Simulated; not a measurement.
A set of 12 reactions (ligand exchange), with CCSD(T)/CBS values in kJ/mol:

```tsv
reaction	ΔE
`C=C1CC1(F)[SiH3]` + `[SiH3][NH][GeH3]` → `[SiH3][N]([SiH3])[GeH3]` + `C=C1CC1F`	-65.0
`O[CH2][SnH2][OH]` + `N[SiH3]` → `[OH][SnH2][NH][SiH3]` + CH₃OH	-49.5
`CC(F)=C=C[SiH3]` + `OBCO` → `OCBO[SiH3]` + `C=C=C(C)F`	-68.0
`C[SiH2]C(=S)S` + CH₃OH → `CO[SiH2]C` + `S=CS`	-82.1
`C=[CH][AlH][SiH2]Cl` + `N[SiH2]F` → `F[SiH2]N[SiH2]Cl` + `C=[CH][AlH2]`	-62.4
`FB[SiH2]S` + `[OH][AlH2]` → `[AlH2][O][SiH2]S` + `BF`	-150.7
`C[SiH2]P` + H–F → `F[SiH2]P` + CH₄	-131.0
`[OH][AlH][SiH2]O` + `[CH3][AlH][OH]` → `[CH3][AlH][O][SiH2]O` + `[OH][AlH2]`	-147.3
`[CH3][Al]([CH3])[AlH][Cl]` + `OB(O)O` → `[CH3][Al]([CH3])[O]B(O)O` + `[AlH2][Cl]`	-147.3
`O=[CH][AlH][OH]` + CH₃SH → `C[S][AlH][OH]` + `C=O`	-128.9
`[SiH3]C1CCC1` + `[OH][In]([F])[SH]` → `[F][In]([SH])[O][SiH3]` + `C1CCC1`	-106.5
`FB(F)N[SiH3]` + `CCO` → `CCOB(F)F` + `N[SiH3]`	-19.8
```

Computed with an electronic-structure code on PBE0-D4/def2-TZVP structures; ΔE is electronic, products minus reactants. CBS: MP2 limit from def2 TZ/QZ plus the TZ coupled-cluster correction, frozen cores. This one scheme is used for every species. Functionals use def2-TZVPP. B3LYP here is the variant with VWN-RPA as its local correlation; programs differ in this. def2 core potentials past Kr. For Ge, In, Sn outer-core shells are correlated without core-valence functions, which leaves a few kJ/mol of doubt a bond. Scalar relativity is left out up to krypton. Each species was taken in one conformer, which may not be the lowest.

(1) Give the mean, mean absolute and largest difference (level minus CCSD(T)/CBS, kJ/mol) for: PBE-D4, r2SCAN-D4, PBE0-D4, ωB97X-V, ωB97M-V, B2PLYP, PBE, PBE0, B3LYP, HF/def2-TZVPP, MP2/def2-TZVPP, HF/def2-QZVPP, MP2/def2-QZVPP, HF/CBS(def2). (An estimate is asked.)

The largest T1 diagnostic in the set is 0.018, for `S=CS` (customary mark 0.02).

CCSD(T)/CBS is a level of theory with its own doubt, and the functionals carry their triple-zeta basis error, so these figures describe this set and don't rank the functionals.

Answers

(1) Computed: 
```csv
level,mean,mean absolute,largest
PBE-D4,14.7,14.7,29.3
r2SCAN-D4,1.7,3.9,7.0
PBE0-D4,9.1,9.2,17.5
ωB97X-V,0.7,2.5,-5.1
ωB97M-V,-1.1,3.8,-10.1
B2PLYP,-2.8,4.3,-10.7
PBE,14.6,14.6,30.4
PBE0,9.0,9.0,18.5
B3LYP,-0.1,5.9,-14.1
HF/def2-TZVPP,-16.4,16.4,-30.8
MP2/def2-TZVPP,-3.7,4.1,-9.7
HF/def2-QZVPP,-17.7,17.8,-32.8
MP2/def2-QZVPP,-4.0,4.3,-10.2
HF/CBS(def2),-17.9,18.0,-33.0
```

Wall-clock times of runs on species here (2 to 15 atoms): PBE-D4/def2-TZVPP single point (45 runs), 0.2 to 5.5 s each on 2 to 4 threads, plus one NVIDIA H100 GPU for one of the runs; wB97X-V/def2-TZVPP single point (45 runs), 0.4 to 18 s each on 2 to 4 threads, plus one NVIDIA H100 GPU for one of the runs; MP2/def2-QZVPP single point (34 runs), 4 to 49 s each on 2 to 4 threads, plus one NVIDIA H100 GPU for one of the runs; PBE0-D4/def2-TZVP vibrational analysis (34 runs), 1.2 s to 5.5 min each on 2 to 4 threads. They ran on various AMD EPYC, Arm Neoverse and Intel Xeon processors (where recorded). Some hosts and some GPUs were shared, so the times are rough. The program was a development build.
